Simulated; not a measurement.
Values are calculated unless marked as measured or tabulated.
All-electron atom: Fm XXVI in [Xe] 4f14 5d7.

Level of theory: non-relativistic Kohn-Sham, TPSS, spin-polarised, spherical densities, point nucleus; open shells are filled with parallel spins first (spin-orbit coupling, left out, can overturn this in heavy ions); meta-GGA in the generalised Kohn-Sham scheme; relativity is left out, which matters for an element this heavy (a radial shooting solver on a logarithmic mesh with Libxc functionals).

Energy parts (eV):
total: -845023.69
kinetic: 844896.44
electron-nucleus: -1956300.03
Hartree: 279242.73
exchange-correlation: -12862.83

Orbitals (lengths in bohr, moments of r in powers of bohr; r(90%) holds 90 % of the orbital's charge):
orbital  occ.  eigenvalue (eV)      <r>  r(90%)
1s down     1        -120151.0  0.01511  0.0268
1s up       1        -120151.0  0.01511  0.0268
2s up       1        -21718.44  0.06304  0.0965
2s down     1        -21717.30  0.06304  0.0965
2p up       3        -21086.77  0.05312  0.0856
2p down     3        -21085.92  0.05312  0.0856
3s up       1        -6092.955   0.1558   0.227
3s down     1        -6092.545   0.1558   0.227
3p up       3        -5779.828   0.1475   0.219
3p down     3        -5779.407   0.1475   0.219
3d up       5        -5197.381   0.1273   0.196
3d down     5        -5196.595   0.1273   0.196
4s up       1        -2055.233   0.3261   0.463
4s down     1        -2054.782   0.3261   0.463
4p up       3        -1906.007   0.3240   0.465
4p down     3        -1905.414   0.3240   0.464
4d up       5        -1627.734   0.3168   0.465
4d down     5        -1626.825   0.3167   0.465
4f up       7        -1240.611   0.2967   0.452
4f down     7        -1239.586   0.2966   0.452
5s up       1        -893.2605   0.6275   0.873
5s down     1        -888.3312   0.6274   0.873
5p up       3        -828.6830   0.6409   0.896
5p down     3        -823.7588   0.6409   0.897
5d up       5        -711.7749   0.6691   0.947
5d down     2        -706.9409   0.6696   0.948

The highest occupied level is 5d down at -706.94 eV. Virial ratio -V/T = 2.00015. The density falls to 0.001 e/bohr^3 at r = 1.59 bohr. Summed over all electrons, <r^2> = 11.09 bohr^2, which gives a Langevin (diamagnetic) susceptibility term of -8.78 x 10^-6 cm^3/mol.

Timing: the run behind this needed 0.23 s on one thread (processor not recorded).
